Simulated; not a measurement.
Results of a calculation; reference values are marked as such.
Valence configurations of neutral bohrium (all share [Rn]). Level of theory: Dirac Kohn-Sham, PBE, spin-unpolarised, spherical densities, finite nucleus; open shells fill j = l - 1/2 first; Fermi nuclear charge, rms radius 5.97 fm (estimated from 0.836 A^(1/3) + 0.57 fm) (a radial shooting solver on a logarithmic mesh with Libxc functionals). Energies are relative to 5f14 6d5 7s2; eigenvalues in eV.

valence	E (eV)	e(5f5/2)	e(5f7/2)	e(6d3/2)	e(6d5/2)	e(7p1/2)
5f14 6d5 7s2	0.000	-37.031	-32.952	-5.018	-3.435	-
5f14 6d4 7s2 7p1	1.598	-39.472	-35.390	-6.760	-	-3.039
5f14 6d6 7s1	3.712	-36.024	-31.945	-4.438	-2.930	-
5f14 6d5 7s1 7p1	4.916	-38.244	-34.164	-6.039	-4.399	-2.831
5f14 6d3 7s2 7p2	5.891	-42.468	-38.380	-8.743	-	-3.874
5f13.5 6d5.5 7s2	15.354	-39.908	-35.764	-5.567	-3.863	-
5f13.5 6d4.5 7s2 7p1	17.371	-42.432	-38.286	-7.386	-5.544	-3.100
5f13 6d6 7s2	31.903	-42.792	-38.584	-6.109	-4.287	-
5f13 6d4 7s2 7p2	37.693	-48.070	-43.855	-9.876	-	-3.960
5f12.5 6d5.5 7s2 7p1	52.515	-48.364	-44.089	-8.612	-6.535	-3.199

NIST lists [Rn] 5f14 6d5 7s2 as the ground configuration; this level of theory agrees among the configurations tried. The energies are those of spherical spin-averaged densities, not of single terms.

Run times: 10 timed runs behind this needed 0.19 to 0.27 s of wall time each (median 0.26 s), on one thread (processor not recorded).
